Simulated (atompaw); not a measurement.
# americium (Am): variants of one PAW (atompaw) potential

Base potential:

| Quantity | Value |
| --- | --- |
| Element | americium (Am) |
| Generator | atompaw 4.2.0.5 |
| Type | PAW |
| Functional | PBEsol |
| Relativity | scalar-relativistic |
| Frozen core | [Xe] 4f14 5d10 5f7 |
| Valence charge | 10 |
| Reference configuration | 6s2 6p6 6d0 7s0.5 7p0 (charge +1.5) |
| Partial waves | 6s (bound); 7s (bound); 6p (bound); 7p (bound, empty); 6d (bound, empty); 6d channel at -0.35 Ry; 6f channel at 0.05 Ry; 6f channel at 0.85 Ry |
| Local potential | bessel scheme, radius 2.60 bohr |
| Core correction | smooth core density matched at 1.65 bohr |
| Augmentation charge | besselshape compensation charge, radius 2.40 bohr; PAW radius 3.00 bohr; waves and projectors: bloechl |

All-electron outer shells of the reference configuration (PBEsol, scalar-relativistic, ld1.x):

```
shell  level (eV)  outermost node (bohr)  outermost maximum (bohr)
   6s      -60.80                   0.73                      1.26
   6p      -32.78                   0.83                      1.52
   5f      -12.35                   0.41                      0.96
   7s      -11.79                   1.65                      3.15
   6d       -9.84                   1.00                      2.27
   7p       -7.29                   2.09                      4.25
```

Cutoffs, loose and tight: the cutoffs (Ry, on a coarse ladder) from which the occupation-weighted sum of valence levels, in a spherical-Bessel basis at the reference potential, stays within 10 and 1 mRy of its value at 400 Ry. They see the waves, projectors and local potential, not the compensation charge or the core. A dash means not determined.

A true bound ghost makes a file unfit for plane-wave use even where its test errors are small: the radial tests pick states by their node count and pass the ghost by.

```csv
change,outcome,"cutoff, loose","cutoff, tight",bound ghosts
base,generated,15 Ry,21 Ry,f
wave 6d channel at -0.35 Ry becomes 6d channel at -0.06 Ry,generated,15 Ry,21 Ry,f
functional LDA (PW92); removed wave 6f channel at 0.85 Ry,generated,15 Ry,21 Ry,none
core correction smooth core density matched at 2.62 bohr,generated,15 Ry,21 Ry,f
"core [Xe] 4f14 5d10 5f6, valence charge 11; reference 6s2 6p6 6d1 7s1 7p0; waves now 6s (bound); 7s (bound); 6p (bound); 7p (bound); 6d (bound); 6d channel at 1.2 Ry; 6f channel at -0.1 Ry; 6f channel at 0.3 Ry; local potential bessel scheme, radius 2.20 bohr; core correction smooth core density matched at 2.45 bohr; augmentation besselshape compensation charge, radius 3.00 bohr; PAW radius 3.00 bohr; waves and projectors: bloechl",generated,15 Ry,18 Ry,f
"waves 6s (bound): rc 2.60 bohr; 7s (bound): rc 3.00 bohr; 6p (bound): rc 2.10 bohr; 7p (bound): rc 3.00 bohr; 6d (bound): rc 3.00 bohr; 6d channel at -0.35 Ry: rc 3.00 bohr; 6f channel at 0.05 Ry: rc 3.00 bohr; 6f channel at 0.85 Ry: rc 3.00 bohr; augmentation besselshape compensation charge, radius 2.40 bohr; PAW radius 3.00 bohr; waves and projectors: custom rrkj vanderbiltortho",generated,18 Ry,30 Ry,f
"local potential bessel scheme, radius 1.72 bohr",generated,18 Ry,21 Ry,f
"local potential vpsmatchnc scheme with l = 4 at 0 Ry, radius 2.60 bohr","generated, no UPF (negative core plus compensation charge)",55 Ry,70 Ry,"s, f"
"all radii scaled by about 0.74 (s 1.92, p 1.56, d 2.22, f 2.22 bohr); local potential bessel scheme, radius 1.92 bohr; augmentation besselshape compensation charge, radius 1.78 bohr; PAW radius 2.22 bohr; waves and projectors: bloechl; core correction smooth core density matched at 1.22 bohr",failed: atompaw: terminating projector 1000,–,–,–
```

Task: What comes out with this change to the base: waves 6s (bound): rc 2.60 bohr; 7s (bound): rc 3.00 bohr; 6p (bound): rc 2.10 bohr; 7p (bound): rc 3.00 bohr; 6d (bound): rc 3.00 bohr; 6d channel at -0.35 Ry: rc 3.00 bohr; 6f channel at 0.05 Ry: rc 3.00 bohr; 6f channel at 0.85 Ry: rc 3.00 bohr; augmentation besselshape compensation charge, radius 2.40 bohr; PAW radius 3.00 bohr; waves and projectors: custom polynom2 7 10 vanderbiltortho?

Result: outcome: generated; cutoff, loose: 18 Ry; cutoff, tight: 35 Ry; bound ghosts: f.

Cost: 10 timed runs behind this (1 unconverged or failed) lasted 12 to 14 s of wall time each (median 13 s), on one thread (processor not recorded).
